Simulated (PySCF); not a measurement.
Species: Ga(OMe2)Cl3, C2H6Cl3GaO.
Z-matrix (Å and degrees, PBE0-D3(BJ)/def2-SVP geometry), rows numbered from 1:
```
Ga
O   1  2.0396
C   2  1.4259  1  116.56
C   2  1.4256  1  116.49  3  -139.55
H   3  1.0965  2  106.86  1    43.14
H   3  1.1014  2  110.19  1   -76.45
H   3  1.0997  2  108.96  1   162.06
H   4  1.1014  2  110.19  1    77.19
H   4  1.0997  2  108.97  1  -161.31
H   4  1.0964  2  106.85  1   -42.43
Cl  1  2.1533  2  101.01  3  -171.02
Cl  1  2.1574  2   97.53  3    69.66
Cl  1  2.1512  2  100.58  3   -48.87
```

Level of theory: TDDFT CAM-B3LYP/def2-SVPD, vertical, gas phase, core orbitals frozen in the response in PySCF 2.14.0, density-fitted response routines. The CAM-B3LYP/def2-SVPD calculation is non-relativistic and has no spin–orbit coupling, an omission that weighs most on gallium.

Predict the UV-vis stick spectrum at this level.

```
state  E (eV)  λ (nm)  ν̃ (cm⁻¹)       f     main configurations (H = HOMO, L = LUMO)
   S1    6.74   183.9      54360  0.0001                                    H→L (88%)
   S2    7.02   176.7      56600   0.018                     H-2→L (73%), H-4→L (14%)
   S3    7.02   176.6      56640   0.025                     H-1→L (77%), H-3→L (10%)
   S4    7.19   172.5      57970   0.085                      H-3→L (74%), H-1→L (9%)
   S5    7.21   171.9      58170   0.093                     H-4→L (71%), H-2→L (13%)
   S6    7.46   166.1      60190   0.097                                  H-5→L (83%)
   S7    8.17   151.7      65920   0.024                   H-6→L (74%), H-6→L+2 (12%)
   S8    8.39   147.8      67640  0.0000        H→L+2 (40%), H→L+1 (38%), H→L+7 (11%)
   S9    8.55   145.0      68940  0.0010        H→L+2 (28%), H→L+1 (26%), H→L+5 (11%)
  S10    8.62   143.9      69490  0.0044    H-7→L (23%), H-2→L+2 (19%), H-2→L+1 (11%)
  S11    8.62   143.9      69500  0.0019    H-1→L+1 (27%), H-1→L+2 (22%), H-8→L (11%)
  S12    8.72   142.2      70330   0.065    H-8→L (30%), H-3→L+2 (18%), H-1→L+1 (18%)
  S13    8.73   142.0      70440  0.0041  H-3→L+1 (30%), H-3→L+2 (19%), H-1→L+2 (12%)
  S14    8.74   141.8      70500   0.073    H-7→L (23%), H-4→L+2 (22%), H-2→L+1 (18%)
  S15    8.80   140.9      70990   0.010  H-2→L+1 (21%), H-4→L+1 (15%), H-2→L+4 (15%)
```

Triplets, Tamm–Dancoff:

```json
{"state": "T1", "E (eV)": "6.37", "λ (nm)": "194.5", "main configurations (H = HOMO, L = LUMO)": "H→L (83%)"}
{"state": "T2", "E (eV)": "6.56", "λ (nm)": "188.9", "main configurations (H = HOMO, L = LUMO)": "H-1→L (78%)"}
{"state": "T3", "E (eV)": "6.58", "λ (nm)": "188.4", "main configurations (H = HOMO, L = LUMO)": "H-2→L (81%)"}
{"state": "T4", "E (eV)": "6.75", "λ (nm)": "183.7", "main configurations (H = HOMO, L = LUMO)": "H-3→L (61%), H-4→L (18%)"}
```

The lowest singlet lies at 6.74 eV (184 nm, vacuum ultraviolet) and is dark (f under 0.0005); its leading configuration is HOMO→LUMO (88%). The strongest level in the table is S6 at 7.46 eV (166 nm, f = 0.097). S2/S3, S10/S11 and S13/S14 lie within about 0.01 eV of each other in each set. Löwdin shares by element: HOMO chlorine 99%; LUMO chlorine 50%, gallium 37%. Weighted by f, the mean energy of these states is 7.77 eV. Of the 15 states listed, 9 reach f = 0.01 and 2 stay under 0.0005. Orbital energies (eV): HOMO-3 -10.55, HOMO-2 -10.39, HOMO-1 -10.38, HOMO -10.14, LUMO -0.03, LUMO+1 0.82, LUMO+2 1.41. The vertical ionisation energy (ΔSCF) is 11.04 eV, 2.24 eV above S15. Singlets were solved by full linear response, triplets in the Tamm–Dancoff approximation.

Timing: the TDDFT CAM-B3LYP/def2-SVPD run behind this (13 atoms in its input) took 7 min (wall time) on one thread of Arm Neoverse V1, with a peak memory of 1.4 GiB. The host was shared with other jobs, which can slow a run.
